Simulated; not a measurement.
A structure relaxed at PBE0-D4/def2-TZVP, charge 0, multiplicity 1:

Cartesian coordinates in Å:
```
C -2.057 0.850 -1.429
B -1.246 0.060 -0.340
C -1.442 -1.434 -0.084
Zn 0.548 -1.606 -0.036
N 1.471 -0.292 0.863
C 2.781 0.007 1.369
As 0.255 1.112 0.659
H -3.112 0.892 -1.135
H -1.716 1.869 -1.619
H -2.039 0.303 -2.379
H -2.096 -2.007 -0.735
H -1.524 -1.764 0.959
H 3.303 -0.917 1.638
H 2.727 0.625 2.276
H 3.419 0.544 0.651
H 0.728 1.757 -0.660
```

**Question.** Give its formula and SMILES.

**Answer.** C3H9AsBNZn, `CB1[CH2][Zn][N](C)[AsH]1`.

**Question.** Point group (tolerance 0.08 Å, 0.16 Å for H)?

**Answer.** C1.

**Question.** Summarise the bond lengths by kind.

**Answer.** 2 × B–C 1.528 to 1.570 Å; 8 × C–H 1.087 to 1.100 Å; 1 × As–B 2.087 Å; 1 × C–Zn 1.998 Å; 1 × N–Zn 1.839 Å; 1 × C–N 1.436 Å; 1 × As–N 1.868 Å; 1 × As–H 1.542 Å.

All numbers were calculated with an electronic-structure code.

Wall times of runs on this molecule (16 atoms): PBE0-D4/def2-TZVP relaxation, 2.4 min; PBE0-D4/def2-TZVP vibrational analysis, 4.4 min. They ran on one NVIDIA H100 GPU, with 2 threads of AMD EPYC 7R13. The hosts and some GPUs were shared, and the program was a development build.
